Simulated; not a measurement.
Results of a calculation; reference values are marked as such.
The radium ion Ra51+, 37 electrons, occupied as [Kr] 4d1. Code: a radial shooting solver on a logarithmic mesh with Libxc functionals. Model: Dirac Kohn-Sham, relativistic LDA (MacDonald-Vosko exchange, VWN5 correlation), spin-unpolarised, spherical densities, finite nucleus; open shells fill j = l - 1/2 first; Fermi nuclear charge, rms radius 5.7211 fm.

Normalised radial functions P(r) = r R(r) (large component), r in bohr:

```
   r/bohr * 3d3/2, o 3d5/2, + 4p1/2 (the largest magnitude, 2.74, reaches the edge; | marks zero, & curves that meet)
 0.002015                             &+
 0.002603                             &+
 0.003336                             & +
 0.004309                             & +
 0.005521                             &  +
 0.007132                             &   +
  0.00914                             &    +
  0.01181                             o*    +
  0.01525                             |&     +
  0.01954                             | &      +
  0.02525                             |  o*    +
  0.03235                             |    o*  +
  0.04179                             |     +  o*
  0.05398                             |+           o *
  0.06917                        +    |                  o*
  0.08936                  +          |                       o*
   0.1145                +            |                          &
   0.1479                      +      |                        &
   0.1911                             |    +             &
   0.2448                             |          *o    +
   0.3163                             |    &               +
   0.4053                             |*o            +
   0.5236                             &      +
   0.6709                             & +
   0.8667                             &
    1.119                             &
    1.435                             &
```

3d3/2: eigenvalue -5790.7 eV, 0 radial nodes, <r> = 0.140 bohr, 90 % of the charge inside 0.217 bohr. 3d5/2: eigenvalue -5640.2 eV, 0 radial nodes, <r> = 0.145 bohr, 90 % of the charge inside 0.224 bohr. 4p1/2: eigenvalue -3286.9 eV, 2 radial nodes at r = 0.0572, 0.173 bohr, <r> = 0.308 bohr, 90 % of the charge inside 0.442 bohr.

The calculation behind this took 0.14 s on one thread (processor not recorded).
